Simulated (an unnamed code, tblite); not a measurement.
Removing an electron: (Me2Al-mu-Cl)2 (C4H12Al2Cl2). Total charge 0; singlet. Geometry: r2SCAN-D4/def2-SVP. The unnamed code, gas phase; energy differences of separate SCF runs; the oxidised species was run as a doublet alone.

```xyz
20

Al   -0.1569    0.4125   -1.5963
C    -1.7940   -0.1821   -2.4607
C     1.3116    1.4262   -2.3685
Cl    0.7485   -1.4023   -0.4359
Al    0.1608   -0.4097    1.5966
C     1.7925    0.1808    2.4737
C    -1.3130   -1.4262    2.3554
Cl   -0.7347    1.4103    0.4366
H    -2.3781    0.6703   -2.8492
H    -2.4501   -0.7422   -1.7741
H    -1.5806   -0.8413   -3.3201
H     0.9703    2.4035   -2.7521
H     2.1133    1.6237   -1.6378
H     1.7685    0.8911   -3.2191
H     2.3696   -0.6724    2.8710
H     1.5736    0.8440    3.3286
H     2.4572    0.7358    1.7913
H    -0.9768   -2.4126    2.7199
H    -1.7639   -0.9038    3.2171
H    -2.1179   -1.6053    1.6236
```

The xTB rows come from tblite.

| level | −HOMO (eV) | vertical IE (eV) | −LUMO (eV) | HOMO–LUMO gap (eV) |
| --- | --- | --- | --- | --- |
| PBE-D4/def2-TZVP | 6.43 | 8.66 | 0.54 | 5.89 |
| BLYP-D4/def2-TZVP | 6.31 | 8.58 | 0.39 | 5.92 |
| PBE0-D4/def2-TZVP | 7.71 | 9.24 | -0.27 | 7.98 |

Estimate the rows for GFN1-xTB, GFN2-xTB.


| level | −HOMO (eV) | vertical IE (eV) | −LUMO (eV) | HOMO–LUMO gap (eV) |
| --- | --- | --- | --- | --- |
| GFN1-xTB | 11.16 | 13.35 | 5.82 | 5.34 |
| GFN2-xTB | 10.04 | 12.25 | 3.41 | 6.63 |

 Raw xTB energy differences between charge states are shifted by several eV; the methods need an empirical correction for them.

Time and hardware: 10 timed runs behind this (inputs of 20 atoms), on 1 to 2 threads of AMD EPYC 7R13, plus one NVIDIA H100 GPU for 6 of the runs. Among them: PBE0-D4/def2-TZVP single point in the unnamed code (2 runs), 2.2 to 3.2 s each on one NVIDIA H100 GPU, with 2 threads. The hosts and some GPUs were shared, so the times are rough. The unnamed code was a development build.
